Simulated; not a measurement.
Reactions of CH₇BFPSi (`BP[SiH](C)F`).

Computed with an electronic-structure code on PBE0-D4/def2-TZVP structures; ΔE is electronic, products minus reactants. CCSD(T)/CBS is the MP2 limit (def2-TZVPP, def2-QZVPP) plus CCSD(T) − MP2 in def2-TZVPP, frozen cores. This one scheme is used for every species. For Br, Ge outer-core shells are correlated without core-valence functions, which leaves a few kJ/mol of doubt a bond. Scalar relativity is left out up to krypton. One conformer a species, not always the lowest.

```tsv
reaction	MP2/CBS(def2) (kJ/mol)
`BP[SiH](C)F` + HBr → `BBr` + `C[SiH](F)P`	-45
`BP[SiH](C)F` + `B1N[SiH2]1` → `BN1B[SiH2]1` + `C[SiH](F)P`	-43
`BP[SiH](C)F` + `NCS` → `BSCN` + `C[SiH](F)P`	-62
`BP[SiH](C)F` + `OC(F)Cl` → `BOC(F)Cl` + `C[SiH](F)P`	-77
`BP[SiH](C)F` + HCl → `BCl` + `C[SiH](F)P`	-50
`BP[SiH](C)F` + `S[CH2][GeH3]` → `BS[CH2][GeH3]` + `C[SiH](F)P`	-64
```

**Question.** Give the CCSD(T)/CBS values in the same order. (An estimate is asked.)

**Answer.** Computed: -43, -43, -61, -79, -49, -63 kJ/mol.

Largest T1 diagnostic: 0.015, for `BP[SiH](C)F`.

Wall-clock times of runs on species here (2 to 12 atoms): PBE0-D4/def2-TZVPP single point (14 runs), 0.2 to 4.6 s each; PBE0-D4/def2-TZVP vibrational analysis (13 runs), 1.5 s to 2.9 min each. They ran on 2 to 4 threads of various AMD EPYC and Arm Neoverse processors (where recorded). Some hosts were shared, and the program was a development build.
